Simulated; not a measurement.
All-electron atom: Pm3+ in [Xe] 4f4.

Calculated with a radial shooting solver on a logarithmic mesh with Libxc functionals: non-relativistic Kohn-Sham, BLYP, spin-unpolarised, spherical densities, point nucleus; relativity is left out, which matters for an element this heavy.

Energy parts (hartree):
total: -9656.8376
kinetic: 9654.2115
electron-nucleus: -22829.6167
Hartree: 3738.7127
exchange-correlation: -220.1450

Orbitals (lengths in bohr, moments of r in powers of bohr; <r^-3> diverges for s and p1/2; r(90%) holds 90 % of the orbital's charge):
orbital  occ.  eigenvalue (hartree)   <1/r>  r(90%)  <r^-3>
1s          2             -1565.747   60.46  0.0442       -
2s          2             -247.3466   14.01   0.163       -
2p          6             -234.7359   14.03   0.146    7678
3s          2             -54.67500   5.242   0.403       -
3p          6             -49.13922   5.179   0.397    1533
3d         10             -38.82138   5.070   0.369   259.2
4s          2             -11.61068   2.229   0.896       -
4p          6              -9.49342   2.136   0.931   335.0
4d         10              -5.74746   1.931    1.03   47.37
4f          4              -1.29322   1.439    1.51   6.650
5s          2              -2.35110  0.8860    2.12       -
5p          6              -1.76419  0.7909    2.39   49.74

The highest occupied level is 4f at -35.190 eV. The electron density at the nucleus is 1.613e+05 e/bohr^3. The density falls to 0.001 e/bohr^3 at r = 3.39 bohr. For comparison, the ionisation energy in NIST's Atomic Spectra Database is 41.2 eV (semi-empirical). In exact Kohn-Sham theory the highest level is minus the ionisation energy, but local and semilocal functionals leave it too shallow, through self-interaction and a potential that decays too fast; potentials with the right tail come closer. Virial ratio -V/T = 2.00027. Summed over all electrons, <r^2> = 37.83 bohr^2, which gives a Langevin (diamagnetic) susceptibility term of -30 x 10^-6 cm^3/mol.

Beside tabulated values, note that spin-unpolarised runs miss the spin-polarisation part of the exchange energy of open shells.

Timing: the calculation behind this needed 0.14 s (wall time) on one thread (processor not recorded).
